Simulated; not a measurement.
A set of 12 reactions (carbene extrusion), with CCSD(T)/CBS values in kJ/mol:

| reaction | ΔE |
| --- | --- |
| `C[N]([SiH3])[GeH3]` → `[CH2]` (triplet) + `[SiH3][NH][GeH3]` | 395.6 |
| `COC(=O)C(F)(F)F` → `[CH2]` (triplet) + `O=C(O)C(F)(F)F` | 398.6 |
| `CO[SiH2]B(O)F` → `[CH2]` (triplet) + `O[SiH2]B(O)F` | 388.9 |
| `BCB` → `BB` + `[CH2]` (triplet) | 505.1 |
| `NC(N)(F)F` → `F[C]F` + `NN` | 419.0 |
| `OC(Cl)Cl` → `Cl[C]Cl` + H₂O | 274.2 |
| `C[CH]([SiH3])[AlH][NH2]` → `[CH2]` (triplet) + `[NH2][AlH][CH2][SiH3]` | 413.3 |
| `C[Si](F)(S)S` → `[CH2]` (triplet) + `F[SiH](S)S` | 492.6 |
| `C[CH2][SbH][OH]` → `[CH2]` (triplet) + `[CH3][SbH][OH]` | 428.3 |
| `C/C(Br)=C\F` → `F/C=C/Br` + `[CH2]` (triplet) | 456.9 |
| `[CH3][Sb]([NH2])[OH]` → `[CH2]` (triplet) + `[NH2][SbH][OH]` | 478.6 |
| `FC[SiH](F)F` → `[CH]F` + `F[SiH2]F` | 381.3 |

Gas-phase electronic energies from the program, PBE0-D4/def2-TZVP geometries. CBS: MP2 limit from def2 TZ/QZ plus the TZ coupled-cluster correction, frozen cores. This one scheme is used for every species. Double bonds are as drawn, so ΔE can hold a change between cis and trans. DFT in def2-TZVPP. Triplets are unrestricted, without spin–orbit coupling. Elements past krypton have def2 core potentials. For Br, Ge, Sb outer-core shells are correlated without core-valence functions, which leaves a few kJ/mol of doubt a bond. Scalar relativity is left out up to krypton. One conformer a species, not always the lowest.

(1) Give the mean, mean absolute and largest difference (level minus CCSD(T)/CBS, kJ/mol) for: PBE-D4, r2SCAN-D4, PBE0-D4, r2SCAN, PBE0, HF/def2-TZVPP, MP2/def2-TZVPP, SCS-MP2/def2-TZVPP, CCSD/def2-TZVPP, HF/def2-QZVPP, MP2/def2-QZVPP, SCS-MP2/def2-QZVPP, HF/CBS(def2), MP2/CBS(def2). (An estimate is asked.)

The largest T1 diagnostic in the set is 0.020, for `Cl[C]Cl` (customary mark 0.02).

CCSD(T)/CBS is a level of theory with its own doubt, and the functionals carry their triple-zeta basis error, so these figures describe this set and don't rank the functionals.

Results:

(1) The calculation gave: 
```json
{"level": "PBE-D4", "mean": "6.2", "mean absolute": "6.7", "largest": "19.8"}
{"level": "r2SCAN-D4", "mean": "-12.3", "mean absolute": "22.3", "largest": "-28.2"}
{"level": "PBE0-D4", "mean": "3.1", "mean absolute": "8.4", "largest": "26.5"}
{"level": "r2SCAN", "mean": "-14.1", "mean absolute": "23.3", "largest": "-30.1"}
{"level": "PBE0", "mean": "-2.8", "mean absolute": "11.7", "largest": "21.3"}
{"level": "HF/def2-TZVPP", "mean": "-119.2", "mean absolute": "119.2", "largest": "-160.4"}
{"level": "MP2/def2-TZVPP", "mean": "7.3", "mean absolute": "7.6", "largest": "23.6"}
{"level": "SCS-MP2/def2-TZVPP", "mean": "3.4", "mean absolute": "3.6", "largest": "14.5"}
{"level": "CCSD/def2-TZVPP", "mean": "-18.3", "mean absolute": "18.9", "largest": "-28.5"}
{"level": "HF/def2-QZVPP", "mean": "-119.4", "mean absolute": "119.4", "largest": "-159.9"}
{"level": "MP2/def2-QZVPP", "mean": "12.6", "mean absolute": "12.6", "largest": "24.0"}
{"level": "SCS-MP2/def2-QZVPP", "mean": "9.6", "mean absolute": "9.6", "largest": "13.9"}
{"level": "HF/CBS(def2)", "mean": "-119.5", "mean absolute": "119.5", "largest": "-159.9"}
{"level": "MP2/CBS(def2)", "mean": "16.7", "mean absolute": "16.7", "largest": "26.2"}
```

Wall times of runs on species here (3 to 15 atoms): PBE-D4/def2-TZVPP single point (28 runs), 0.25 to 18 s each on 2 to 4 threads, plus one NVIDIA H100 GPU for one of the runs; PBE0-D4/def2-TZVPP single point (28 runs), 0.2 to 20 s each on 2 to 4 threads, plus one NVIDIA H100 GPU for one of the runs; CCSD(T)/def2-QZVPP single point (7 runs), 1.4 s to 3.7 min each on 2 to 4 threads, plus one NVIDIA H100 GPU for one of the runs; MP2/def2-QZVPP single point (21 runs), 3.1 to 84 s each on 2 to 4 threads, plus one NVIDIA H100 GPU for one of the runs; CCSD(T)/def2-TZVPP single point (28 runs), 0.3 s to 15 min each on 2 to 4 threads, plus one NVIDIA H100 GPU for one of the runs; PBE0-D4/def2-TZVP vibrational analysis (24 runs), 0.8 s to 9.5 min each on 2 to 4 threads, plus one NVIDIA H100 GPU for one of the runs. They ran on various AMD EPYC and Arm Neoverse processors (where recorded). Some hosts and some GPUs were shared, and the program was a development build.
